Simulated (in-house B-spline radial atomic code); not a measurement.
Orbital energies and mean radii along the 19-electron series, configuration 1s2 2s2 2p6 3s2 3p6 3d3/2(1). The effective charge is n√(-2ε), a non-relativistic measure. Computed with a radial B-spline atomic code at the basis-set limit: Dirac-Hartree-Fock, jj configuration that fills j = l - 1/2 first, finite nuclei.

For ions that NIST doesn't list, the configuration is carried over from the isoelectronic series.

```
  ion    Z  energy of 1s1/2 (Eh)  mean radius of 1s1/2 (bohr)  energy of 3s1/2 (Eh)  mean radius of 3s1/2 (bohr)  effective charge of 1s1/2
Cf79+   98              -5256.85                     0.012398               -473.96                      0.12707                     102.54
Es80+   99              -5390.82                     0.012199               -487.13                      0.12512                     103.83
Fm81+  100              -5527.43                     0.012003               -500.56                      0.12321                     105.14
Md82+  101              -5666.95                     0.011809               -514.29                      0.12132                     106.46
No83+  102              -5809.36                     0.011617               -528.31                      0.11946                     107.79
Lr84+  103              -5954.56                     0.011429               -542.63                      0.11764                     109.13
Rf85+  104                     ?                            ?                     ?                            ?                          ?
Db86+  105              -6254.62                     0.011057               -572.21                      0.11407                     111.84
Sg87+  106              -6409.49                     0.010875               -587.48                      0.11232                     113.22
Bh88+  107              -6567.72                     0.010694                -603.1                       0.1106                     114.61
Hs89+  108              -6729.53                     0.010516               -619.07                       0.1089                     116.01
Mt90+  109              -6894.44                      0.01034               -635.37                      0.10723                     117.43
Ds91+  110              -7063.18                     0.010165               -652.05                      0.10557                     118.85
Rg92+  111                     ?                            ?                     ?                            ?                          ?
Cn93+  112              -7412.64                    0.0098204                -686.6                      0.10233                     121.76
Fl95+  114              -7778.35                     0.009482               -722.78                     0.099168                     124.73
Mc96+  115              -7967.95                    0.0093147               -741.53                     0.097613                     126.24
Lv97+  116                     ?                            ?                     ?                            ?                          ?
Ts98+  117              -8360.68                    0.0089845                -780.4                     0.094555                     129.31
Og99+  118              -8564.46                    0.0088211               -800.57                      0.09305                     130.88
```

**Question.** Fill in the row of Rf85+.

**Answer.** energy of 1s1/2 (Eh): -6103.01; mean radius of 1s1/2 (bohr): 0.011242; energy of 3s1/2 (Eh): -557.26; mean radius of 3s1/2 (bohr): 0.11584; effective charge of 1s1/2: 110.48.

**Question.** Fill in the row of Rg92+.

**Answer.** energy of 1s1/2 (Eh): -7236.03; mean radius of 1s1/2 (bohr): 0.0099918; energy of 3s1/2 (Eh): -669.13; mean radius of 3s1/2 (bohr): 0.10394; effective charge of 1s1/2: 120.3.

**Question.** Fill in the row of Lv97+.

**Answer.** energy of 1s1/2 (Eh): -8161.84; mean radius of 1s1/2 (bohr): 0.0091491; energy of 3s1/2 (Eh): -760.72; mean radius of 3s1/2 (bohr): 0.096076; effective charge of 1s1/2: 127.76.

**Question.** How does the screening of 1s1/2 change?

**Answer.** Z less the effective charge goes from -4.54 at Z = 98 to -12.88 at Z = 118.

Run times: 20 timed runs behind this needed 0.18 to 0.33 s of wall time each (median 0.28 s), on one thread (processor not recorded).
